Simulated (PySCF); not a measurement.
Screening by computed properties: pick the candidate that meets the target.

All species are isolated and taken at one optimised geometry, non-relativistic unless stated; the electronic structure was computed with PySCF and density fitting.

Dipoles, sizes and rotational constants follow the conformer. The torsions of the flexible species, by atom-mapped SMILES:
- `[CH3:1][CH2:2][SiH2:3][PH:4][SiH2:5][S:6][CH3:7]`: C1–C2–Si3–P4 173°, C2–Si3–P4–Si5 69°, Si3–P4–Si5–S6 160°, P4–Si5–S6–C7 -6°
- `[F:1][C:2]([F:3])([F:4])[C@H:5]([Cl:6])[SiH2:7][CH2:8][CH2:9][SiH3:10]`: F1–C2–C5–Cl6 -55°, C2–C5–Si7–C8 -60°, C5–Si7–C8–C9 -174°, Si7–C8–C9–Si10 180°
- `[CH3:1][c:2]1[c:3]([C:4]#[N:5])[cH:6][n:7][n:8]1[CH:9]1[CH2:10][CH2:11]1`: N7–N8–C9–C10 -20°
- `[NH2:1][C:2](=[O:3])[C@@H:4]1[CH2:5][Si@H:6]([C:7]([NH2:8])=[O:9])[O:10]1`: N1–C2–C4–C5 -119°, C5–Si6–C7–N8 -48°, H–N1–C2–O3 2°, H–N1–C2–O3 177°, H–N8–C7–Si6 -2°, H–N8–C7–Si6 -178°

The conformers of `FC(F)[C@H]1CC(=S)C[SiH2]1` and `COC[C@H]1C=CCCCC1` aren't listed.

Problem. Wanted: dipole moment above 6 D (PBE0/pcSseg-1) and smallest rotational constant above 0.4 GHz (GFN2-xTB), at GFN2-xTB geometries. Which candidate meets both?
A. `NC(=O)[C@@H]1C[Si@H](C(N)=O)O1`
B. `CC1=C(C#N)C=NN1C1CC1`
C. `FC([C@H](Cl)[SiH2]CC[SiH3])(F)F`
D. `Cc1cccc2nnn(C)c12`
E. `[SiH2](P[SiH2]SC)CC`

Solution. A. Computed values:
| species | dipole moment | smallest rotational constant |
| --- | --- | --- |
| [SiH2](P[SiH2]SC)CC | 2.00 D | 0.427 GHz |
| FC([C@H](Cl)[SiH2]CC[SiH3])(F)F | 2.61 D | 0.309 GHz |
| Cc1cccc2nnn(C)c12 | 4.59 D | 0.742 GHz |
| CC1=C(C#N)C=NN1C1CC1 | 5.69 D | 0.594 GHz |
| NC(=O)[C@@H]1C[Si@H](C(N)=O)O1 | 6.80 D | 0.650 GHz |

Problem. Wanted: HOMO energy above -6.6 eV (PBE0/pcSseg-1) and HOMO–LUMO gap below 6.6 eV (PBE0/pcSseg-1), at GFN2-xTB geometries. Which candidate meets both?
A. `CS[SiH2]P[SiH2]CC`
B. `Cc1n(ncc1C#N)C1CC1`
C. `FC(F)(F)[C@H](Cl)[SiH2]CC[SiH3]`
D. `COC[C@H]1C=CCCCC1`
E. `FC(F)[C@H]1CC(=S)C[SiH2]1`

Solution. E. Computed values:
```
                        species  HOMO energy  HOMO–LUMO gap
FC(F)(F)[C@H](Cl)[SiH2]CC[SiH3]     -8.10 eV        8.09 eV
             Cc1n(ncc1C#N)C1CC1     -7.26 eV        6.82 eV
              COC[C@H]1C=CCCCC1     -6.89 eV        7.36 eV
              CS[SiH2]P[SiH2]CC     -6.75 eV        6.37 eV
      FC(F)[C@H]1CC(=S)C[SiH2]1     -6.42 eV        4.31 eV
```

Cost: 7 timed runs behind this (PBE0/pcSseg-1 NMR shielding; inputs of 17 to 26 atoms) took 42 to 73 s of wall time each (median 53 s), on one thread of various Arm Neoverse and Intel Xeon processors (where recorded). Some hosts were shared with other jobs, which can slow a run.
